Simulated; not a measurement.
Isolated molecules relaxed with PBE0-D4/def2-TZVP; ΔE leaves out vibrations. CCSD(T)/CBS adds triple-zeta CCSD(T) − MP2 to the extrapolated MP2 energy (def2 sets, frozen cores). This one scheme is used for every species. Functionals use def2-TZVPP. One conformer a species, not always the lowest.

Reaction (formal exchange of groups at a C–C bond): `CC(=O)CC(=O)c1ccccc1` + CH₄ → `Cc1ccccc1` + `CC(=O)CC=O`

CCSD(T)/CBS gives +0.50 eV.

**Question.** Another level gave +0.56 eV. Which?
A. HF/def2-TZVPP
B. ωB97M-V/def2-TZVPP
C. MP2/def2-TZVPP
D. PBE/def2-TZVPP

**Answer.** C. MP2/def2-TZVPP 0.56, ωB97M-V 0.50, PBE 0.46, HF/def2-TZVPP 0.33 eV.

Largest T1 diagnostic among the species: 0.015.

The D4 term adds +0.13 eV with B3LYP and +0.08 eV with PBE0; it sums over pairs of atoms, weighted by their polarisabilities, and B3LYP, whose exchange is more repulsive, gets the larger term. In def2-TZVPP, CCSD(T) changes the Hartree–Fock value by +0.19 eV (the triples alone add +0.06 eV) and MP2 changes it by +0.23 eV.

B3LYP here is the variant with VWN-RPA as its local correlation; programs differ in this.

CCSD(T)/CBS has its own doubt, a few kJ/mol and more with outer-core shells, so smaller differences from it don't rank the levels.

Wall times of runs on species here: PBE0-D4/def2-TZVP vibrational analysis (3 runs), 1.7 s to 3.3 min each. They ran on 2 to 4 threads of AMD EPYC 7R13 or Intel Xeon 6975P-C (where recorded), plus one NVIDIA H100 GPU for one of the runs. Some shared hosts and GPUs; development build.
